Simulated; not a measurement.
Reaction (redistribution): `[Cl][SnH2][Br]` + `S=C[SiH2][SeH]` → `[Cl][SnH2][SeH]` + `S=C[SiH2]Br`

Isolated molecules relaxed with PBE0-D4/def2-TZVP; ΔE leaves out vibrations. CCSD(T)/CBS is the MP2 limit (def2-TZVPP, def2-QZVPP) plus CCSD(T) − MP2 in def2-TZVPP, frozen cores. Functionals use def2-TZVPP. def2 core potentials past Kr. For Br, Se, Sn outer-core shells are correlated without core-valence functions, which leaves a few kJ/mol of doubt a bond. Scalar relativity is left out up to krypton. One conformer a species, not always the lowest.

`[Cl][SnH2][Br]`:

Cartesian coordinates in Å:
```
Cl 0.165 -0.099 -2.202
Sn -0.033 -0.190 0.106
Br 0.196 2.118 0.940
H 1.273 -1.099 0.694
H -1.601 -0.730 0.462
```

`S=C[SiH2][SeH]`:

Z-matrix (Å, degrees):
```
Si
C 1 1.877
Se 1 2.283 2 110.1
H 1 1.478 2 109.2 3 117.0
H 1 1.486 2 109.2 3 -120.1
S 2 1.611 1 122.8 3 -117.2
H 2 1.095 1 118.1 3 61.7
H 3 1.469 1 92.8 2 -78.4
```

`[Cl][SnH2][SeH]`:

Cartesian coordinates in Å:
```
Cl 0.774 -0.167 -2.272
Sn 0.581 0.162 0.031
Se -1.359 -1.174 0.907
H 2.001 -0.457 0.727
H 0.325 1.831 0.224
H -2.320 -0.195 0.383
```

`S=C[SiH2]Br`:

Z-matrix (Å, degrees):
```
Si
C 1 1.877
Br 1 2.224 2 110.4
H 1 1.479 2 109.1 3 119.0
H 1 1.479 2 109.1 3 -119.1
S 2 1.609 1 117.0 3 179.0
H 2 1.093 1 122.1 3 -1.2
```

```csv
level,ΔE (kcal/mol)
ωB97X-V,-1.8
ωB97M-V,-2.3
r2SCAN,-2.0
PBE0,-2.0
HF/def2-TZVPP,-1.4
HF/def2-QZVPP,-1.3
SCS-MP2/def2-QZVPP,-2.5
HF/CBS(def2),-1.3
```

(1) What does CCSD(T)/CBS give? (An estimate is asked.)

Largest T1 diagnostic among the species: 0.013.

Answers

(1) The program gave: -2.4 kcal/mol. The listed levels differ from it by 0.6, 0.1, 0.4, 0.4, 1.0, 1.1, -0.1, 1.1 kcal/mol.

In def2-TZVPP, CCSD(T) changes the Hartree–Fock value by −1.0 kcal/mol (the triples alone add −0.1 kcal/mol) and MP2 changes it by −1.4 kcal/mol.

CCSD(T)/CBS has its own doubt, a few kJ/mol and more with outer-core shells, so smaller differences from it don't rank the levels.

Wall-clock times of runs on species here (5 to 8 atoms): PBE0-D4/def2-TZVPP single point (4 runs), 2.9 to 6 s each on 2 to 4 threads; wB97X-V/def2-TZVPP single point (4 runs), 7 to 17 s each on 2 to 4 threads; wB97M-V/def2-TZVPP single point (4 runs), 11 to 25 s each on 2 to 4 threads; MP2/def2-QZVPP single point (4 runs), 17 to 38 s each on 2 to 4 threads; CCSD(T)/def2-TZVPP single point (4 runs), 49 s to 2.4 min each on 2 to 4 threads; PBE0-D4/def2-TZVP vibrational analysis (3 runs), 1.7 to 3 min each on 2 threads. The processor was Arm Neoverse V1 (where recorded). Some hosts were shared, so the times are rough. The program was a development build.
